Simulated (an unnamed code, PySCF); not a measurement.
Al(F)2(vinyl) (C2H3AlF2), SMILES C=[CH][Al]([F])[F].

The structure is a stationary point at B3LYP-D3(BJ)/def2-SVP. One conformer was computed; it need not be the lowest.

Vertical ionisation energy (IE) and electron affinity (EA) in eV. Rows of orbital energies are one-electron estimates. Where ΔSCF, EOM or ADC give a negative EA the extra electron is unbound and the value depends on the basis.

| level | IE | EA |
|---|---|---|
| −ε(HOMO), −ε(LUMO), PBE/def2-TZVP (PySCF) | 7.45 | 2.35 |
| ΔSCF, PBE0/def2-SVPD (unnamed code), final states of multiplicity 2 and 2 | 10.98 | -0.30 |

What vertical singlet–triplet gap does ΔSCF give with PBE0/def2-SVPD (unnamed code)? (An estimate is asked for; the answer gives what the named calculation found.)

3.95 eV (triplet above singlet where positive).
